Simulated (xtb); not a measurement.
C2H5S (SMILES C[CH]S), doublet, at a GFN2-xTB geometry, atoms displaced at random by about 0.06 Å a coordinate; GFN2-xTB in xtb 6.7.1.

Starting point, a job that works:

The xtb input:
```
$ xtb mol.xyz --gfn 2 --chrg 0 --uhf 1 --ohess --json

# file mol.xyz
8

C     -1.60785141     0.11548499     0.00278831
C     -0.45527922    -0.52965641     0.37594540
S      1.08983432     0.23449416    -0.30881641
H     -2.01759432    -0.12548523    -0.83678209
H     -2.40475598    -0.14857219     0.86360326
H     -1.64210781     1.21490045     0.10175160
H     -0.38043337    -1.73578344     0.51672122
H      0.67198309     1.32224161    -0.17701831
```

It converges to -10.00001 Eh.

Edit:
```diff
-$ xtb mol.xyz --gfn 2 --chrg 0 --uhf 1 --ohess --json
+$ xtb mol.xyz --gfn 3 --chrg 0 --uhf 1 --ohess --json
```

Problem. What happens when this is run?

Solution. --gfn 3 names no method. The program accepts it and gives the same energy as the correct input, -10.00001 Eh, so here the slip does no harm.

Edit:
```diff
-$ xtb mol.xyz --gfn 2 --chrg 0 --uhf 1 --ohess --json
+$ xtb mol.xyz --gfn 2 --chrg 0 --uhf 1 --ohess --alpb ch2lc2 --json
```

Problem. Predict the outcome of the edited job.

Solution. The solvent name is misspelt. The program stops before any SCF cycle: `-1- solv_model_loadInternalParam: solvent: 'ch2lc2' is not parametrized`.

Edit:
```diff
-$ xtb mol.xyz --gfn 2 --chrg 0 --uhf 1 --ohess --json
+$ xtb mol.xyz --gfn 2 --chrg 0 --uhf 1 --ohess --gnf2 --json
```

Problem. What happens when this is run?

Solution. An option is misspelt. The program ignores the option; the run is otherwise unchanged.
